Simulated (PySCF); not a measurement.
Mean harmonic wavenumber (cm⁻¹) of eight silicon and germanium compounds: PBE-D3(BJ) beside B3LYP-D3(BJ), computed with PySCF for isolated molecules in the bases named; differences from unrounded values. The eight are the first of their class met in an unordered collection, after screening for sound electronic states; none was chosen by its value. Each level has its own optimised geometry.

```json
[
 {"molecule": "C3H10Si3, SMILES C=CC1[SiH2][SiH2][SiH2]1", "basis": "def2-SVP", "B3LYP-D3(BJ)": "1158", "PBE-D3(BJ)": "1123", "difference": "-35"},
 {"molecule": "C₂H₁₀N₂Si₂, SMILES C/C(=N\\[SiH3])[SiH2]N", "basis": "def2-SVP", "B3LYP-D3(BJ)": "1215", "PBE-D3(BJ)": "1180", "difference": "-35"},
 {"molecule": "C4H9ClSi, SMILES [SiH3]C[C@@H]1C[C@@H]1Cl", "basis": "def2-SVP", "B3LYP-D3(BJ)": "1295", "PBE-D3(BJ)": "1259", "difference": "-36"},
 {"molecule": "C3H8OSi2, SMILES [SiH2]1C=C[Si@H]1OC", "basis": "def2-SVP", "B3LYP-D3(BJ)": "1221", "PBE-D3(BJ)": "1185", "difference": "-37"},
 {"molecule": "C2H5FSi2, SMILES C#C[Si@@H](F)[SiH3]", "basis": "def2-SVP", "B3LYP-D3(BJ)": "1022", "PBE-D3(BJ)": "988", "difference": "-34"},
 {"molecule": "methyl(prop-2-ynyl)silane (C4H8Si), SMILES C#CC[SiH2]C", "basis": "def2-SVP", "B3LYP-D3(BJ)": "1328", "PBE-D3(BJ)": "1291", "difference": "-37"},
 {"molecule": "H₈N₂OSi₂, SMILES N[SiH2]O[SiH2]N", "basis": "def2-SVP", "B3LYP-D3(BJ)": "1215", "PBE-D3(BJ)": "1184", "difference": "-31"},
 {"molecule": "C3H8FNSi, SMILES C=C(F)C[SiH2]N", "basis": "def2-SVP", "B3LYP-D3(BJ)": "1287", "PBE-D3(BJ)": "1252", "difference": "-35"}
]
```

PBE-D3(BJ) lies below B3LYP-D3(BJ) in 8 and above it in 0 of the eight; the mean signed difference is -35 and the largest -37 cm⁻¹.
